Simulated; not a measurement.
Input (CCSD(T)/cc-pVTZ):

Input:
```yaml
crystal:
  periodic: [false, false, false]
  atoms:
    - {symbol: C, position_ang: [1.59951538, 0.15149275, -0.15366794]}
    - {symbol: C, position_ang: [0.25502399, 0.08284761, 0.01213456]}
    - {symbol: C, position_ang: [-0.90220123, 0.56822586, 0.49468196]}
    - {symbol: C, position_ang: [-0.99828104, -0.69723888, -0.28027633]}
    - {symbol: H, position_ang: [2.13384734, -0.60624271, -0.70954776]}
    - {symbol: H, position_ang: [2.16889767, 0.96951352, 0.26855711]}
    - {symbol: H, position_ang: [-1.43781327, 1.31903454, 1.04643692]}
    - {symbol: H, position_ang: [-1.17571018, -1.63546410, 0.24500137]}
    - {symbol: H, position_ang: [-1.41356413, -0.67880528, -1.28768116]}
basis:
  gaussian:
    orbitals: cc-pVTZ
magnetization: {spin_polarized: true, initial_magnetization: 1}
correlation: {method: ccsd_t, electrons: outside_noble_gas}
```

Output:

```
Functional definition: HF
integrals: 1.17 GiB planned
1073 factors; integrals over basis functions are off by at most 1.1e-3 eV
mean field: 0.69 GiB planned
mean field evaluation 1: about -4196.0311 eV, gradient 2.1e1 eV
mean field evaluation 2: about -4196.0343 eV, gradient 2.1e1 eV
mean field evaluation 4: about -4198.9359 eV, gradient 3.5e0 eV
mean field evaluation 8: about -4199.1820 eV, gradient 1.5e-1 eV
mean field evaluation 16: about -4198.9345 eV, gradient 3.5e0 eV
mean field -4199.18244080 eV, -154.3171083915 hartree, gradient 5.0e-6 eV, S^2 0.943071; 0 other end points of the search recorded, 0 dependent functions left out
4 core orbitals not correlated
reference -4199.18244080 eV, -154.3171083915 hartree; 11, 10 occupied and 175, 176 virtual orbitals, 1073 factors
second order -16.52775672 eV of doubles, -0.00000000 eV of singles
coupled cluster: 3.42 GiB planned
cycle   1  -17.00581380 eV  change   -4.8e-1 eV  update   9.9e-2
cycle   2  -17.51554464 eV  change   -5.1e-1 eV  update   3.8e-2
cycle   3  -17.66097995 eV  change   -1.5e-1 eV  update   2.6e-2
cycle   4  -17.66738896 eV  change   -6.4e-3 eV  update   1.2e-2
cycle   5  -17.67102266 eV  change   -3.6e-3 eV  update   3.8e-3
cycle   6  -17.67175958 eV  change   -7.4e-4 eV  update   1.2e-3
cycle   7  -17.67160466 eV  change    1.5e-4 eV  update   4.3e-4
cycle   8  -17.67174595 eV  change   -1.4e-4 eV  update   1.8e-4
cycle   9  -17.67175756 eV  change   -1.2e-5 eV  update   9.7e-5
cycle  10  -17.67171572 eV  change    4.2e-5 eV  update   5.9e-5
cycle  11  -17.67176335 eV  change   -4.8e-5 eV  update   3.5e-5
cycle  12  -17.67174880 eV  change    1.5e-5 eV  update   1.5e-5
coupled cluster: 3.44 GiB planned
perturbative correction -0.82275731 eV, -0.0302357735 hartree
Total energy: -4217.67694691 eV, -154.9967689550 hartree
```

It need not be the lowest isomer of its formula.

The determinant is spin-contaminated: <S^2> is 0.94 against 0.75 for a pure state.
